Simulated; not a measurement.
Effect of the nuclear size on the radium ion Ra+, [Rn] 7s1. All-electron calculation, Dirac Kohn-Sham, exchange-only LDA, spin-unpolarised, spherical densities, finite nucleus; Fermi nuclear charge, rms radius 5.7211 fm. Program: a radial shooting solver on a logarithmic mesh with Libxc functionals. The rms radius is varied about that value; shifts are against it.

\begin{tabular}{lrrrrrrrr}
rms radius (fm) & total energy shift (eV) & density at nucleus (e/bohr^3) & 1s1/2 shift (meV) & 2s1/2 shift (meV) & 6s1/2 shift (meV) & 6p1/2 shift (meV) & 7s1/2 shift (meV) & 7p1/2 (empty) shift (meV) \\ \hline
4.7771 & -75.0 & 4.84e+06 & -29400 & -4740 & -11.2 & 0.991 & -1.16 & 0.347 \\
5.3263 & -32.2 & 4.579e+06 & -12600 & -2030 & -4.81 & 0.425 & -0.500 & 0.149 \\
5.7211 & 0 & 4.415e+06 & 0.000 & 0.000 & 0.000 & 0.000 & 0.000 & 0.000 \\
5.99 & 22.5 & 4.313e+06 & 8840 & 1430 & 3.37 & -0.297 & 0.350 & -0.104 \\
6.6422 & 79.3 & 4.091e+06 & 31100 & 5020 & 11.9 & -1.04 & 1.23 & -0.367 \\
\end{tabular}

Slopes of the eigenvalues against <r^2> in GHz/fm^2, as finite differences over the two radii next to the reference (eigenvalue slopes, not the field-shift constants of lines): 1s1/2 691000, 2s1/2 111000, 6s1/2 263, 6p1/2 -23.2, 7s1/2 27.4, 7p1/2 (empty) -8.16.

Run times: 5 timed runs behind this took 0.2 s of wall time each, on one thread (processor not recorded).
